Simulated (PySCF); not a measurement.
**Cm⁸⁵⁺ (curium, charge +85) across methods**

[Ne] 3s1, 2S determinant. Calculation: PySCF 2.14, in an uncontracted even-tempered set (16 s from 32 bohr⁻², ratio 2.5; 13 p from 42 bohr⁻², ratio 2.5; 4 d from 150 bohr⁻², ratio 2.7; 4 f from 230 bohr⁻², ratio 2.7); scalar relativity by spin-free X2C-1e.

```csv
method,E (hartree),mean ε 2p α (eV),mean ε 2p β (eV),mean ε 3s α (eV),Σ⟨r²⟩ (bohr²),⟨S²⟩
r2SCAN,-20516.24,-28689.9,-28682.5,-13498.0,0.04348,0.750
TPSS,-20516.89,-28667.2,-28660.0,-13497.4,0.04347,0.750
PBE0,-20516.04,-28721.0,-28713.2,-13514.8,0.04348,0.750
UHF,-20512.95667,-28900.1,-28890.9,-13565.3,0.04348,0.750
PBE,-20516.93,-28660.7,-28653.4,-13497.7,0.04347,0.750
LDA,-20499.42,-28651.7,-28644.4,-13491.5,0.04350,0.750
```

(1) Estimate the same row for r2SCANh.

Spin-orbit coupling, which splits the p, d and f shells strongly at this Z, is absent.

## Answers

(1) E (hartree) = -20515.95; mean ε 2p α (eV) = -28711.1; mean ε 2p β (eV) = -28703.5; mean ε 3s α (eV) = -13504.8; Σ⟨r²⟩ (bohr²) = 0.04348; ⟨S²⟩ = 0.750.
